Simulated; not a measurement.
Calculated with an electronic-structure code (gas phase, PBE0-D4/def2-TZVP geometries, no zero-point term in ΔE). CCSD(T)/CBS is the MP2 limit (def2-TZVPP, def2-QZVPP) plus CCSD(T) − MP2 in def2-TZVPP, frozen cores. This one scheme is used for every species. Functionals use def2-TZVPP. Each species was taken in one conformer, which may not be the lowest.

`C[SiH](O)[AlH][OH]` → `[OH][AlH][OH]` + `C[SiH]`  (silylene formation by 1,1-elimination)

`C[SiH](O)[AlH][OH]`:

Cartesian coordinates in Å:
```
C 1.539 -0.727 0.727
Si 0.630 0.194 -0.630
O 0.808 -0.561 -2.104
Al -1.747 0.552 -0.069
O -2.039 1.409 1.372
H 1.115 -1.719 0.903
H 2.594 -0.847 0.468
H 1.476 -0.165 1.663
H 1.309 1.508 -0.817
H 0.236 -1.304 -2.292
H -3.006 0.043 -0.911
H -2.916 1.618 1.691
```

`[OH][AlH][OH]`:

Z-matrix (Å, degrees):
```
Al
O 1 1.692
O 1 1.692 2 124.1
H 1 1.565 2 117.9 3 -180.0
H 2 0.954 1 126.5 3 0.0
H 3 0.954 1 126.6 2 0.0
```

`C[SiH]`:

Cartesian coordinates in Å:
```
C 0.070 -0.263 -0.453
Si -0.040 -0.287 1.436
H -0.856 0.151 -0.873
H 0.254 -1.243 -0.896
H 0.866 0.425 -0.766
H -0.294 1.218 1.552
```

| species | r2SCANh energy (Eh) |
| --- | --- |
| `C[SiH](O)[AlH][OH]` | -724.72648 |
| `[OH][AlH][OH]` | -394.75848 |
| `C[SiH]` | -329.89705 |

Question: Work out ΔE.

Answer: ΔE = (-394.75848) + (-329.89705) − (-724.72648) = 0.07095 Eh = +186.3 kJ/mol. CCSD(T)/CBS gives +169.3 kJ/mol.

Largest T1 diagnostic among the species: 0.012.

At CCSD(T), def2-SVP lies −23.3 kJ/mol from the extrapolated value and def2-TZVPP −5.7 kJ/mol. From PBE to PBE0 (25 % exact exchange), in def2-TZVPP and without D4, ΔE moves by +7.8 kJ/mol. The D4 term adds +12.6 kJ/mol with B3LYP and +7.3 kJ/mol with PBE0; it sums over pairs of atoms, weighted by their polarisabilities, and B3LYP, whose exchange is more repulsive, gets the larger term.

B3LYP here is the variant with VWN-RPA as its local correlation; programs differ in this.

Wall-clock times of runs on species here (6 to 12 atoms): CCSD(T)/def2-SVP single point (3 runs), 0.3 to 7 s each; CCSD(T)/def2-TZVPP single point (3 runs), 2.7 s to 4.2 min each; PBE0-D4/def2-TZVP vibrational analysis (3 runs), 11 s to 3.3 min each; CCSD(T)/def2-QZVPP single point (2 runs), 23 s to 3.9 min each. They ran on 2 to 4 threads of Arm Neoverse V1 or Intel Xeon 6975P-C (where recorded). Some hosts were shared with other jobs. The program was a development build.
